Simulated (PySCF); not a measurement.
**Working out the ionisation energy of Rn²⁺**

Rn²⁺ [Xe] 4f14 5d10 6s2 6p4 (3P) → Rn³⁺ [Xe] 4f14 5d10 6s2 6p3 (4S). All numbers are calculated (PySCF 2.14, the spin-free X2C one-electron Hamiltonian (Gaussian nucleus), in x2c-TZVPPall (11s7p6d3f, 83 functions)). Frozen: [Xe] 4f14 5d10. Energies in hartree (1 hartree = 27.21139 eV):

```csv
part,Rn²⁺ (lower),Rn³⁺ (upper)
UHF,-23554.961689,-23553.948985
CCSD correlation,-0.090241,-0.063018
(T),-0.001903,-0.001200
```

Task: What does Hartree-Fock give?

Result: (-23553.948985) − (-23554.961689) = 1.012704 hartree = 27.557 eV.

Task: What do CCSD and CCSD(T) give?

Result: The CCSD correlation energies differ by 0.027223 hartree = 0.741 eV and the triples by 0.000703 hartree = 0.019 eV, so CCSD gives 28.298 eV and CCSD(T) 28.317 eV.

Reference: 29.4 ± 1 eV (semi-empirical (NIST evaluation); NIST Atomic Spectra Database, ionization energies), between the lowest levels; spin-orbit coupling is absent from the calculation.

What remains against the reference includes basis incompleteness, the frozen core and higher excitations.
